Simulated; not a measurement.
All-electron atom: the plutonium ion Pu2+ in [Hg] 5f6 6p5 7s1 (not the ground configuration). Method: scalar-relativistic Kohn-Sham, PBE, spin-polarised, spherical densities, point nucleus; open shells are filled with parallel spins first (spin-orbit coupling, left out, can overturn this in heavy ions); computed with a radial shooting solver on a logarithmic mesh with Libxc functionals.

Unscreened Slater integrals over Kohn-Sham orbitals (hartree). They are taken over the spin-up orbitals.

F0(7s,7s): 0.26987
F0(7s,5f): 0.33596
G3(7s,5f): 0.025467
F0(7s,6p): 0.32511
G1(7s,6p): 0.036278
F0(7s,6s): 0.33397
G0(7s,6s): 0.015586
F0(5f,5f): 0.68794
F2(5f,5f): 0.33822
F4(5f,5f): 0.21899
F6(5f,5f): 0.16004
F0(5f,6p): 0.57525
F2(5f,6p): 0.26362
G2(5f,6p): 0.18594
G4(5f,6p): 0.13548
F0(5f,6s): 0.65622
G3(5f,6s): 0.21658
F0(6p,6p): 0.52092
F2(6p,6p): 0.28544
F0(6p,6s): 0.56867
G1(6p,6s): 0.35342
F0(6s,6s): 0.63977

Derived for the open shells (J is the average intra-shell exchange parameter used in DFT+U). 5f: F4/F2 = 0.647, F6/F2 = 0.473, J = (286 F2 + 195 F4 + 250 F6)/6435 = 0.02789 hartree. 6p: J = F2/5 = 0.05709 hartree.

Run time: the calculation behind this took 0.49 s of wall time on one thread of Arm Neoverse N1. The host was shared with other jobs.
